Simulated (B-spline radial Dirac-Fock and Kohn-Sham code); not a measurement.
Bk: eigenvalues, ΔSCF and the reference

System: the Bk atom in the configuration [Rn] 5f9 6d1 7s1 (not the ground configuration).

The density-functional columns are spherical, spin-unpolarised Dirac-Kohn-Sham results without Breit or QED terms: −ε is minus the orbital energy of the initial state and ΔSCF the difference of two total energies. The reference in the last column comes from Dirac-Fock energy differences between relaxed states, corrected for Breit and QED terms. All numbers are from a B-spline atomic structure program, in eV; a selection of levels is shown. The Kohn-Sham columns are given as differences from the reference. For the 1s level of heavy atoms much of the gap between ΔSCF and the reference is the Breit and QED part, -888.3 eV here; for other levels the error of the functional can be larger.

| level | PBE −ε − DF | PBE ΔSCF − DF | Dirac-Fock |
| --- | --- | --- | --- |
| K (1s) | +146.3 | +989.1 | 131552.4 |
| L1 (2s) | -165.4 | -5.7 | 25269.2 |
| L2 (2p1/2) | -89.1 | +123.9 | 24373.4 |
| L3 (2p3/2) | -149.2 | +8.8 | 19437.3 |
| M1 (3s) | -114.1 | -68.4 | 6556.7 |
| M2 (3p1/2) | -89.2 | -38.7 | 6150.3 |
| M3 (3p3/2) | -93.8 | -52.3 | 4987.8 |
| M4 (3d3/2) | -69.1 | -17.7 | 4358.0 |
| M5 (3d5/2) | -72.7 | -24.2 | 4132.3 |
| N1 (4s) | -67.5 | -49.2 | 1757.8 |
| N2 (4p1/2) | -57.0 | -38.4 | 1571.1 |
| N3 (4p3/2) | -55.6 | -39.4 | 1257.3 |
| N4 (4d3/2) | -40.9 | -24.4 | 962.3 |
| N5 (4d5/2) | -40.6 | -24.8 | 905.7 |
| N6 (4f5/2) | -19.5 | -2.6 | 515.5 |
| N7 (4f7/2) | -20.0 | -3.3 | 500.6 |
| O1 (5s) | -25.3 | -17.2 | 407.9 |
| O2 (5p1/2) | -19.7 | -11.8 | 330.8 |
| O3 (5p3/2) | -20.7 | -13.6 | 253.3 |
| O4 (5d3/2) | -10.5 | -3.9 | 138.1 |
| O5 (5d5/2) | -10.5 | -4.1 | 126.4 |
| O6,7 (5f) | -1.8 | +3.2 | 5.00 |
| P2 (6p1/2) | -3.6 | +0.9 | 36.45 |
| P3 (6p3/2) | -3.2 | +0.9 | 24.00 |
| P4,5 (6d) | -1.7 | +0.9 | 2.58 |
| Q1 (7s) | -1.3 | +1.1 | 5.18 |

Values without a named source are computed, but for edge energies of neutral atoms, which are taken from tables.
